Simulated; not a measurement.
Reactions of CH$_{3}$FMgS, SMILES `C[S][Mg][F]`.

Gas-phase electronic energies from the program, PBE0-D4/def2-TZVP geometries. CBS: MP2 limit from def2 TZ/QZ plus the TZ coupled-cluster correction, frozen cores. This one scheme is used for every species. Functionals use def2-TZVPP. Triplets are unrestricted, without spin–orbit coupling. def2 core potentials past Kr. For Cd, Mg outer-core shells are correlated without core-valence functions, which leaves a few kJ/mol of doubt a bond. Each species was taken in one conformer, which may not be the lowest.

```
                                                         reaction  CCSD(T)/CBS(def2) (kJ/mol)
                      `C[S][Mg][F]` + HCl → `[F][Mg][Cl]` + CH₃SH                         -84
              `C[S][Mg][F]` + silanol → `C[S][Mg][O][SiH3]` + H–F                          16
                      `C[S][Mg][F]` + H₂O → `[OH][Mg][F]` + CH₃SH                           ?
                `C[S][Mg][F]` → `[CH2]` (triplet) + `[F][Mg][SH]`                         403
`C[S][Mg][F]` + `[NH2][Cd][Cl]` → `[F][Mg][Cl]` + `C[S][Cd][NH2]`                         -40
                           `C[S][Mg][F]` + H₂ → `C[S][MgH]` + H–F                           ?
                       `C[S][Mg][F]` + H–F → `[F][Mg][F]` + CH₃SH                         -61
                          `C[S][Mg][F]` + H₂ → `[F][MgH]` + CH₃SH                          92
  `C[S][Mg][F]` + methyl acrylate → `C=CC(=O)OCC` + `[F][Mg][SH]`                           ?
                       `C[S][Mg][F]` + H₂S → `C[S][Mg][SH]` + H–F                          42
```

Fill in the missing values. (Estimate.)

The program gave: `C[S][Mg][F]` + H₂O → `[OH][Mg][F]` + CH₃SH: -3.8 kJ/mol; `C[S][Mg][F]` + H₂ → `C[S][MgH]` + H–F: +160.2 kJ/mol; `C[S][Mg][F]` + methyl acrylate → `C=CC(=O)OCC` + `[F][Mg][SH]`: -44.0 kJ/mol.

Largest T1 diagnostic: 0.015, for `C=CC(=O)OC`.

Wall-clock times of runs on species here (2 to 15 atoms): PBE0-D4/def2-TZVPP single point (21 runs), 0.05 to 6 s each on 2 to 4 threads, plus one NVIDIA H100 GPU for one of the runs; PBE0-D4/def2-TZVP vibrational analysis (19 runs), 0.15 s to 2.8 min each on 2 to 4 threads, plus one NVIDIA H100 GPU for one of the runs. They ran on various AMD EPYC, Arm Neoverse and Intel Xeon processors (where recorded). Some hosts and some GPUs were shared, and the program was a development build.
